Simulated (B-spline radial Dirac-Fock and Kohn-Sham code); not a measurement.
**Photoemission from Sg³⁺ at 10400 eV, detector at θ = 45°, φ = 0°**

System: the Sg³⁺ ion, [Rn] 5f14 6d3 (predicted ground configuration). Method: Dirac-Hartree-Slater photoionisation with a Latter tail; cross sections with all multipoles, angular parameters from the dipole term and its interference with E2. Computed with a B-spline atomic structure program. Thresholds are orbital energies of the model. For linearly polarised light dσ/dΩ = σ/(4π) [1 + β P₂(cos θ) + (δ + γ cos²θ) sin θ cos φ], with θ from the polarisation vector and φ the angle between the beam and the projection of the electron momentum on the plane normal to the polarisation. The dipole factor is 1 + βP₂ and the non-dipole term is the rest of the bracket. Open shells are filled statistically over j.

| subshell | threshold (eV) | σ (kb) | β | γ | δ | dipole factor | non-dipole term | dσ/dΩ (kb/sr) |
| --- | --- | --- | --- | --- | --- | --- | --- | --- |
| 3s | 8729.5 | 5.08 | 1.43 | 1.78 | 0.000 | 1.358 | +0.631 | 0.804 |
| 3p1/2 | 8294.0 | 7.75 | 1.31 | 0.63 | 0.037 | 1.326 | +0.249 | 0.972 |
| 3p3/2 | 6369.3 | 19.3 | 1.44 | -0.08 | 0.021 | 1.359 | -0.012 | 2.06 |
| 3d3/2 | 5675.1 | 19.9 | 1.22 | 0.19 | 0.133 | 1.306 | +0.161 | 2.33 |
| 3d5/2 | 5322.9 | 24.8 | 1.26 | 0.47 | 0.115 | 1.315 | +0.248 | 3.08 |
| 4s | 2443.9 | 1.86 | 1.56 | 0.46 | -0.014 | 1.391 | +0.152 | 0.228 |
| 4p1/2 | 2233.1 | 2.52 | 1.67 | 0.03 | -0.022 | 1.418 | -0.004 | 0.284 |
| 4p3/2 | 1694.5 | 5.32 | 1.68 | 0.01 | 0.027 | 1.420 | +0.023 | 0.611 |
| 4d3/2 | 1360.9 | 4.36 | 1.44 | 0.72 | 0.115 | 1.359 | +0.335 | 0.587 |
| 4d5/2 | 1268.5 | 5.43 | 1.32 | 0.91 | 0.108 | 1.330 | +0.397 | 0.747 |
| 4f5/2 | 828.0 | 1.22 | 0.95 | 1.53 | 0.327 | 1.237 | +0.771 | 0.194 |
| 4f7/2 | 801.3 | 1.43 | 0.89 | 1.56 | 0.338 | 1.224 | +0.790 | 0.230 |
| 5s | 621.0 | 0.570 | 1.59 | 0.28 | -0.015 | 1.397 | +0.087 | 0.0673 |
| 5p1/2 | 529.3 | 0.732 | 1.71 | 0.04 | -0.021 | 1.427 | -0.001 | 0.0830 |
| 5p3/2 | 381.6 | 1.44 | 1.72 | 0.07 | 0.029 | 1.431 | +0.044 | 0.169 |
| 5d3/2 | 246.5 | 1.00 | 1.47 | 0.81 | 0.108 | 1.367 | +0.365 | 0.138 |
| 5d5/2 | 224.8 | 1.23 | 1.32 | 0.98 | 0.105 | 1.330 | +0.422 | 0.172 |
| 5f5/2 | 69.58 | 0.203 | 0.94 | 1.54 | 0.318 | 1.235 | +0.769 | 0.0324 |
| 5f7/2 | 65.60 | 0.235 | 0.88 | 1.57 | 0.330 | 1.220 | +0.789 | 0.0375 |
| 6s | 126.1 | 0.128 | 1.59 | 0.24 | -0.015 | 1.399 | +0.073 | 0.0150 |
| 6p1/2 | 95.70 | 0.144 | 1.72 | 0.04 | -0.021 | 1.429 | +0.001 | 0.0164 |
| 6p3/2 | 68.68 | 0.246 | 1.73 | 0.08 | 0.029 | 1.433 | +0.050 | 0.0291 |
| 6d3/2 | 34.77 | 0.0302 | 1.47 | 0.83 | 0.107 | 1.368 | +0.370 | 0.00418 |
| 6d5/2 | 32.64 | 0.0353 | 1.32 | 1.00 | 0.105 | 1.330 | +0.426 | 0.00493 |
